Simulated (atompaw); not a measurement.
## Building the PAW (atompaw) potential for As (PBE, scalar-relativistic).

atompaw 4.2.0.5 input, output lines left out:

```
As 33
GGA-PBE scalarrelativistic loggrid 1500 logderivrange -3 5 201
4 4 3 0 0 0
4 1 3
0 0 0
c
c
c
v
c
c
v
c
2
1.80 1.40 1.55 1.40
y
1.4
n
y
0.15
n
y
0.05
n
custom rrkj gramschmidtortho besselshape
bessel
1.80
1.80
1.55
1.80
1.25
```

Results:

| Property | Result |
| --- | --- |
| Cutoffs needed | 8 Ry and 25 Ry (the cutoffs (Ry, on a coarse ladder) from which the occupation-weighted sum of valence levels, in a spherical-Bessel basis at the reference potential, stays within 10 and 1 mRy of its value at 400 Ry) |
| Ghost test | ghost state, extra bound levels that the all-electron valence spectrum of the same l lacks: d at -24.7 eV; a true bound ghost makes a file unfit for plane-wave use (spherical-Bessel basis up to 400 Ry, 20 bohr box) |
| Lowest eigenvalue of the overlap operator | 0.07 (p channel) |
| Overlap eigenvalues printed by atompaw (projector basis) | 0.094, 1.01, 1.02, 1.5, 2.67 |
| Share of each valence orbital outside the PAW sphere | 4s 52 %, 4p 74 % |

Generation and tests took about 7.3 s on one core of a shared server CPU.
